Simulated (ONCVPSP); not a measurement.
# Building the ONCV potential for Fr (Z = 87) (LDA (Perdew-Wang 92), non-relativistic).

The input file (ONCVPSP 4.0.1):

```
# ATOM AND REFERENCE CONFIGURATION
# atsym  z   nc   nv     iexc    psfile
  Fr 87.00   13    3  -001012      upf
#
#   n    l    f
    1    0    2.00
    2    0    2.00
    2    1    6.00
    3    0    2.00
    3    1    6.00
    3    2   10.00
    4    0    2.00
    4    1    6.00
    4    2   10.00
    4    3   14.00
    5    0    2.00
    5    1    6.00
    5    2   10.00
    6    0    2.00
    6    1    6.00
    7    0    1.00
#
# PSEUDOPOTENTIAL AND OPTIMIZATION
# lmax
    2
#
#   l,   rc,      ep,       ncon, nbas, qcut
    0    3.35    0.00    4    7    3.10
    1    2.70    0.00    4    8    5.10
    2    2.70    0.13    4    7    3.90
#
# LOCAL POTENTIAL
# lloc, lpopt,  rc(5),   dvloc0
    2    5    2.70    0.00
#
# VANDERBILT-KLEINMAN-BYLANDER PROJECTORs
# l, nproj, debl
    0    2    2.30
    1    2    1.60
    2    0    3.90
#
# MODEL CORE CHARGE
# icmod, fcfact, rcfact
    0    0.00    0.00
#
# LOG DERIVATIVE ANALYSIS
# epsh1, epsh2, depsh
   -2.00    5.00    0.02
#
# OUTPUT GRID
# rlmax, drl
    6.00    0.01
#
# TEST CONFIGURATIONS
# ncnf
    4
# nvcnf
#   n    l    f
    3
    6    0    2.00
    6    1    6.00
    7    0    0.00
#
    3
    6    0    2.00
    6    1    6.00
    7    0    0.50
#
    4
    6    0    2.00
    6    1    6.00
    7    0    0.00
    7    1    1.00
#
    3
    6    0    1.00
    6    1    6.00
    7    0    1.00
#
```

Command:

```bash
oncvpspnr.x < Fr.dat > Fr.out
```

Output (shortened: citation, most of the input echo, consistency checks and plot data are left out):

```
ONCVPSP  (Optimized Norm-Conservinng Vanderbilt PSeudopotential)
scalar-relativistic version 4.0.1

#   n    l    f        energy (Ha)
    1    0    2.00    -3.2832597E+03
    2    0    2.00    -5.6172999E+02
    2    1    6.00    -5.4241423E+02
    3    0    2.00    -1.3795940E+02
    3    1    6.00    -1.2860701E+02
    3    2   10.00    -1.1108511E+02
    4    0    2.00    -3.2860782E+01
    4    1    6.00    -2.8647926E+01
    4    2   10.00    -2.0812256E+01
    4    3   14.00    -1.0050441E+01
    5    0    2.00    -6.5092582E+00
    5    1    6.00    -4.9730298E+00
    5    2   10.00    -2.3607474E+00
    6    0    2.00    -8.4169892E-01
    6    1    6.00    -4.6608680E-01
    7    0    1.00    -7.6226094E-02

Reference configufation results
  iterations    26
  all-electron total energy (Ha)   -2.24702751D+04

Begin loop to  construct optimized pseudo wave functions
and semi-local pseudopoentials for all angular momenta

Calculating optimized projector #   1

 for l=   0

    Fraction of norm inside rc  0.967230
    Optimizing pswf for qcut=   3.10 a_B^-1,  ecut=   4.80 Ha
    Residual kinetic energy error=  2.92D-05 Ha

    Energy error per electron        Cutoff
         Ha          eV             Ha
         0.01000     0.27211        1.19
         0.00100     0.02721        3.20
         0.00010     0.00272        4.21
         0.00001     0.00027        8.61

Calculating optimized projector #   2

 for l=   0

    Fraction of norm inside rc  0.069752
    Optimizing pswf for qcut=   3.10 a_B^-1,  ecut=   4.80 Ha
    Residual kinetic energy error=  3.94D-05 Ha

    Energy error per electron        Cutoff
         Ha          eV             Ha
         0.01000     0.27211        0.86
         0.00100     0.02721        2.73
         0.00010     0.00272        4.29
         0.00001     0.00027        7.97

   Wellstate for l =  1  n =  8
     eigenvalue =   1.1339
     asymptotic potential =   1.6339
     half-point radius =  5.2846

Calculating optimized projector #   1

 for l=   1

    Fraction of norm inside rc  0.731671
    Optimizing pswf for qcut=   5.10 a_B^-1,  ecut=  12.98 Ha
    Residual kinetic energy error=  4.69D-07 Ha

    Energy error per electron        Cutoff
         Ha          eV             Ha
         0.01000     0.27211        5.18
         0.00100     0.02721        8.03
         0.00010     0.00272        9.93
         0.00001     0.00027       11.24

Calculating optimized projector #   2

 for l=   1

    Fraction of norm inside rc  0.137138
    Optimizing pswf for qcut=   5.10 a_B^-1,  ecut=  12.98 Ha
    Residual kinetic energy error=  4.74D-06 Ha

    Energy error per electron        Cutoff
         Ha          eV             Ha
         0.01000     0.27211        6.28
         0.00100     0.02721        9.08
         0.00010     0.00272       10.96
         0.00001     0.00027       12.48

WARNING wellstate: moderately localized bound state found for n= 6 l=  2
WARNING scattering state with energy  0.05000000
WARNING will be used for the first projector

   Wellstate for l =  2  n =  6
     eigenvalue =   0.0500
     asymptotic potential =   0.5500
     half-point radius =  4.9106

Calculating optimized projector #   1

 for l=   2

    Fraction of norm inside rc  0.378515
    Optimizing pswf for qcut=   3.91 a_B^-1,  ecut=   7.63 Ha
    Residual kinetic energy error=  2.18D-05 Ha

    Energy error per electron        Cutoff
         Ha          eV             Ha
         0.01000     0.27211        2.19
         0.00100     0.02721        3.15
         0.00010     0.00272        6.04
         0.00001     0.00027       10.44

Construct Vanderbilt / Kleinmman-Bylander projectors

B matrix Hermiticity error, ll=   0
   1   2    3.5496E-09

  Orthonormal projector coefficients  7.5387E-01 -1.6054E-01

B matrix Hermiticity error, ll=   1
   1   2   -2.3518E-08

  Orthonormal projector coefficients  2.5737E+00 -2.8318E-01

Pseudoatom total energy  -18.354347

Diagnostic tests using Vanderbilt-Kleinman-Bylander pseudopotentials
  1 or more projectors used as specified by nproj input data

   l    rcore       rmatch      e in        delta e   norm test  slope test

   0   3.3648674   3.4670320  -0.8416989   0.0000001   1.0000004   1.0000004
   0   3.3648674   3.4670320  -0.0762261   0.0000000   1.0000000   1.0000000

   1   2.7129428   2.7953137  -0.4660868   0.0000000   1.0000000   1.0000000
   1   2.7129428   2.7953137   1.1339132   0.0000000   1.0000000   1.0000000

   2   2.7129428   2.7953137   0.0500000  -0.0000000   1.0000000   1.0000000

 Testing for bound ghosts
   n   l    E NL Schr. Eq   E Basis Diag.   E Cutoff

   1   0       -0.841699       -0.841697     16.86
   2   0       -0.076226       -0.065471     16.86

   2   1       -0.466087       -0.466045     41.15

 Testing for highly-localized positive-energy ghosts
       l    <radius>/rc     E Basis Diag.   E Cutoff

Test configuration 0

   n   l     f        eae           eps        diff
   1   0  2.0000-3283.25969132
   2   0  2.0000 -561.72999350
   2   1  6.0000 -542.41423056
   3   0  2.0000 -137.95940101
   3   1  6.0000 -128.60700894
   3   2 10.0000 -111.08510923
   4   0  2.0000  -32.86078242
   4   1  6.0000  -28.64792566
   4   2 10.0000  -20.81225617
   4   3 14.0000  -10.05044076
   5   0  2.0000   -6.50925822
   5   1  6.0000   -4.97302978
   5   2 10.0000   -2.36074741
   6   0  2.0000   -0.84169892   -0.84169886    6.14D-08
   6   1  6.0000   -0.46608680   -0.46608680    0.00D+00
   7   0  1.0000   -0.07622609   -0.07622609    0.00D+00

    Total energies and differences
      AE_ref= -2.24702751D+04  AE_tst= -2.24702751D+04  dif=  0.00D+00
      PS_ref= -1.83543473D+01  PS_tst= -1.83543473D+01  dif= -1.07D-14
      PSP excitation error=  1.07D-14

Test configuration 1

   n   l     f        eae           eps        diff
   1   0  2.0000-3283.43986250
   2   0  2.0000 -561.91015124
   2   1  6.0000 -542.59437412
   3   0  2.0000 -138.13956973
   3   1  6.0000 -128.78717589
   3   2 10.0000 -111.26527784
   4   0  2.0000  -33.04090842
   4   1  6.0000  -28.82804985
   4   2 10.0000  -20.99237875
   4   3 14.0000  -10.23056365
   5   0  2.0000   -6.68915370
   5   1  6.0000   -5.15288919
   5   2 10.0000   -2.54049340
   6   0  2.0000   -1.02029531   -1.02069901   -4.04D-04
   6   1  6.0000   -0.64283537   -0.64293070   -9.53D-05

    Total energies and differences
      AE_ref= -2.24702751D+04  AE_tst= -2.24701391D+04  dif=  1.36D-01
      PS_ref= -1.83543473D+01  PS_tst= -1.82183652D+01  dif=  1.36D-01
      PSP excitation error= -7.75D-06

Test configuration 2

   n   l     f        eae           eps        diff
   1   0  2.0000-3283.34435105
   2   0  2.0000 -561.81464665
   2   1  6.0000 -542.49887869
   3   0  2.0000 -138.04405769
   3   1  6.0000 -128.69166505
   3   2 10.0000 -111.16976594
   4   0  2.0000  -32.94542281
   4   1  6.0000  -28.73256538
   4   2 10.0000  -20.89689527
   4   3 14.0000  -10.13507994
   5   0  2.0000   -6.59381084
   5   1  6.0000   -5.05756857
   5   2 10.0000   -2.44524197
   6   0  2.0000   -0.92574969   -0.92589854   -1.49D-04
   6   1  6.0000   -0.54946769   -0.54949683   -2.91D-05
   7   0  0.5000   -0.13644574   -0.13645103   -5.28D-06

    Total energies and differences
      AE_ref= -2.24702751D+04  AE_tst= -2.24702220D+04  dif=  5.30D-02
      PS_ref= -1.83543473D+01  PS_tst= -1.83013120D+01  dif=  5.30D-02
      PSP excitation error= -1.34D-06

Test configuration 3

   n   l     f        eae           eps        diff
   1   0  2.0000-3283.29850601
   2   0  2.0000 -561.76886192
   2   1  6.0000 -542.45307449
   3   0  2.0000 -137.99831847
   3   1  6.0000 -128.64592146
   3   2 10.0000 -111.12401978
   4   0  2.0000  -32.89969928
   4   1  6.0000  -28.68684088
   4   2 10.0000  -20.85117074
   4   3 14.0000  -10.08935699
   5   0  2.0000   -6.54808185
   5   1  6.0000   -5.01183566
   5   2 10.0000   -2.39950228
   6   0  2.0000   -0.88002120   -0.88037112   -3.50D-04
   6   1  6.0000   -0.50341388   -0.50351080   -9.69D-05
   7   1  1.0000   -0.04760599   -0.04760781   -1.82D-06

    Total energies and differences
      AE_ref= -2.24702751D+04  AE_tst= -2.24702291D+04  dif=  4.59D-02
      PS_ref= -1.83543473D+01  PS_tst= -1.83083954D+01  dif=  4.60D-02
      PSP excitation error= -3.42D-06

Test configuration 4

   n   l     f        eae           eps        diff
   1   0  2.0000-3283.65029805
   2   0  2.0000 -562.11922763
   2   1  6.0000 -542.80345130
   3   0  2.0000 -138.34844944
   3   1  6.0000 -128.99607107
   3   2 10.0000 -111.47418060
   4   0  2.0000  -33.24894623
   4   1  6.0000  -29.03606457
   4   2 10.0000  -21.20035151
   4   3 14.0000  -10.43851527
   5   0  2.0000   -6.89271332
   5   1  6.0000   -5.35567113
   5   2 10.0000   -2.74006083
   6   0  1.0000   -1.17654638   -1.18907763   -1.25D-02
   6   1  6.0000   -0.78230672   -0.78489832   -2.59D-03
   7   0  1.0000   -0.25917479   -0.25990001   -7.25D-04

    Total energies and differences
      AE_ref= -2.24702751D+04  AE_tst= -2.24692695D+04  dif=  1.01D+00
      PS_ref= -1.83543473D+01  PS_tst= -1.73429105D+01  dif=  1.01D+00
      PSP excitation error= -5.91D-03
```

oncvpspnr.x prints “scalar-relativistic version” in its banner although the run is non-relativistic.

The run took about 3.8 s on one core of a shared server CPU.
